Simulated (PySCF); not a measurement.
Match the calculated data to a structure.

All candidates are C7H13FSi2.

- Dipole: 2.76 D [PBE0/pcSseg-1]
- NMR, other nuclei: isotropic shieldings of nuclei other than C and H, by class: 387 (1 F), 379 (1 Si), 418 (1 Si) ppm [GIAO PBE0/pcSseg-1]
- 1H NMR: chemical shifts (computed TMS as zero) by class: 5.16 (1 H), 5.14 (1 H), 3.88 (3 H), 2.60 (1 H), 2.47 (1 H), 2.25 (1 H), 2.01 (1 H), 1.94 (1 H), 1.93 (1 H), 1.89 (1 H), 1.62 (1 H) ppm [GIAO PBE0/pcSseg-1]
- 13C NMR: chemical shifts (computed TMS as zero) by class: 120.0 (1 C), 83.8 (1 C), 36.9 (1 C), 30.7 (1 C), 28.7 (1 C), 26.6 (1 C), 15.9 (1 C) ppm [GIAO PBE0/pcSseg-1]
- Rotational structure: rotational constants A, B, C: 1.358, 0.432, 0.352 GHz [GFN2-xTB]

Gas-phase values; electronic properties from PySCF, density fitting. Levels stand in brackets. Isolated species at its GFN2-xTB geometry (one conformer only). NMR values are class means; diastereotopic atoms form classes of their own.

Task: Which candidate is it?
A. `C=C(C)[C@@H]1[SiH2]C=C[SiH2][C@H]1F`
B. `F[SiH2]C#C[C@H]([SiH3])C1CCC1`
C. `CC#C[C@@H]([SiH3])[SiH2]/C=C/CF`
D. `C#C[Si@@H](C)C[C@H]1CC[Si@@H]1F`

Result: B. It is `F[SiH2]C#C[C@H]([SiH3])C1CCC1`. Numbering: `[F:1][SiH2:2][C:3]#[C:4][C@H:5]([SiH3:6])[CH:7]1[CH2:8][CH2:9][CH2:10]1`. Its formula, C7H13FSi2, gives 3 degrees of unsaturation: 1 ring and 2 π bonds in the structure found. 7 carbons fall into 7 classes; from least to most shielded: alkyne carbon [C4] (120.0 ppm), alkyne carbon [C3] (83.8 ppm), four-membered-ring carbon [C7] (36.9 ppm), four-membered-ring carbon [C10] (30.7 ppm), four-membered-ring carbon [C8] (28.7 ppm), chain sp3 carbon bound to silicon [C5] (26.6 ppm), four-membered-ring carbon [C9] (15.9 ppm). Hydrogen classes from least to most shielded: 1 H on a fluorine-bound silicon, Si2 (5.16 ppm), 1 H on a fluorine-bound silicon, Si2 (5.14 ppm), 3 H on an SiH3 silicon, Si6 (3.88 ppm), 1 H on a four-membered-ring carbon, C10 (2.60 ppm), 1 H on a four-membered-ring carbon, C7 (2.47 ppm), 1 H on a four-membered-ring carbon, C8 (2.25 ppm), 1 H on a four-membered-ring carbon, C9 (2.01 ppm), 1 H on an sp3 carbon bound to silicon, C5 (1.94 ppm), 1 H on a four-membered-ring carbon, C10 (1.93 ppm), 1 H on a four-membered-ring carbon, C9 (1.89 ppm), 1 H on a four-membered-ring carbon, C8 (1.62 ppm). The other shieldings belong to: 387 ppm, silicon-bound fluorine [F1]; 379 ppm, fluorine-bound silicon [Si2]; 418 ppm, SiH3 silicon [Si6]. The optimised geometry has point group C1 and is an asymmetric top.

The others, at the same levels:
- `CC#C[C@@H]([SiH3])[SiH2]/C=C/CF` fails: its computed 13C shifts are 155.8 (1 C), 132.7 (1 C), 90.0 (1 C), 82.5 (1 C), 80.9 (1 C), 5.1 (1 C), -1.8 (1 C) ppm, 1H shifts are 6.75 (1 H), 6.06 (1 H), 5.45 (1 H), 4.99 (1 H), 4.59 (1 H), 4.45 (1 H), 4.07 (3 H), 2.00 (3 H), 1.51 (1 H) ppm and rotational constant A is 1.882 GHz (against 1.358 GHz).
- `C=C(C)[C@@H]1[SiH2]C=C[SiH2][C@H]1F` fails: its computed 13C shifts are 156.5 (1 C), 153.1 (1 C), 151.5 (1 C), 119.0 (1 C), 86.4 (1 C), 43.5 (1 C), 21.5 (1 C) ppm, 1H shifts are 7.29 (1 H), 7.21 (1 H), 5.26 (1 H), 5.22 (1 H), 5.17 (1 H), 4.60 (1 H), 4.52 (1 H), 4.45 (1 H), 4.26 (1 H), 3.03 (1 H), 2.03 (3 H) ppm and smallest rotational constant is 0.577 GHz (against 0.352 GHz).
- `C#C[Si@@H](C)C[C@H]1CC[Si@@H]1F` fails: its computed 13C shifts are 102.8 (1 C), 90.4 (1 C), 38.4 (1 C), 28.2 (1 C), 22.4 (1 C), 19.5 (1 C), -4.0 (1 C) ppm, 1H shifts are 5.52 (1 H), 4.59 (1 H), 2.44 (1 H), 2.25 (1 H), 1.83 (1 H), 1.75 (1 H), 1.56 (1 H), 1.39 (1 H), 1.16 (1 H), 1.02 (1 H), 0.30 (3 H) ppm and rotational constant A is 1.736 GHz (against 1.358 GHz).

Each candidate is one conformer, not necessarily the lowest. The conformers computed, where there is a choice (atom-mapped SMILES and torsion angles):
- `[F:1][SiH2:2][C:3]#[C:4][C@H:5]([SiH3:6])[CH:7]1[CH2:8][CH2:9][CH2:10]1`: C4–C5–C7–C8 -170°
- `[CH3:1][C:2]#[C:3][C@@H:4]([SiH3:5])[SiH2:6]/[CH:7]=[CH:8]/[CH2:9][F:10]`: C3–C4–Si6–C7 -176°, C4–Si6–C7–C8 -107°, C7–C8–C9–F10 -138°
- `[CH:1]#[C:2][Si@@H:3]([CH3:4])[CH2:5][C@H:6]1[CH2:7][CH2:8][Si@@H:9]1[F:10]`: C2–Si3–C5–C6 -177°, Si3–C5–C6–C7 -177°

The conformers of `C=C(C)[C@@H]1[SiH2]C=C[SiH2][C@H]1F` aren't listed.

Run times: 4 timed runs behind this (PBE0/pcSseg-1 NMR shielding; inputs of 23 atoms) needed 2 to 2.4 min of wall time each, on one thread of Arm Neoverse N1. The hosts were shared with other jobs.
